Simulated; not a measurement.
All-electron atom: the radon ion Rn5+ in [Hg] 6p1. Method: scalar-relativistic Kohn-Sham, LDA (Slater exchange, Perdew-Wang correlation), spin-polarised, spherical densities, finite nucleus; open shells are filled with parallel spins first (spin-orbit coupling, left out, can overturn this in heavy ions); Fermi nuclear charge, rms radius 5.6915 fm; computed with a radial shooting solver on a logarithmic mesh with Libxc functionals.

Unscreened Slater integrals over Kohn-Sham orbitals (cm^-1). They are taken over the spin-up orbitals.

integral,value
"F0(6p,6p)",97791
"F2(6p,6p)",54209
"F0(6p,6s)",104990
"G1(6p,6s)",67303
"F0(6p,5d)",117550
"F2(6p,5d)",41460
"G1(6p,5d)",14317
"G3(6p,5d)",13230
"F0(6p,5p)",120930
"F2(6p,5p)",34546
"G0(6p,5p)",6277.8
"G2(6p,5p)",8650.5
"F0(6s,6s)",115150
"F0(6s,5d)",134380
"G2(6s,5d)",26390
"F0(6s,5p)",139260
"G1(6s,5p)",12294
"F0(5d,5d)",185940
"F2(5d,5d)",98426
"F4(5d,5d)",66533
"F0(5d,5p)",202960
"F2(5d,5p)",104880
"G1(5d,5p)",129590
"G3(5d,5p)",81281
"F0(5p,5p)",226990
"F2(5p,5p)",122530

Derived for the open shells (J is the average intra-shell exchange parameter used in DFT+U). 6p: J = F2/5 = 10840 cm^-1.

Run time: the calculation behind this needed 0.36 s of wall time on one thread (processor not recorded).
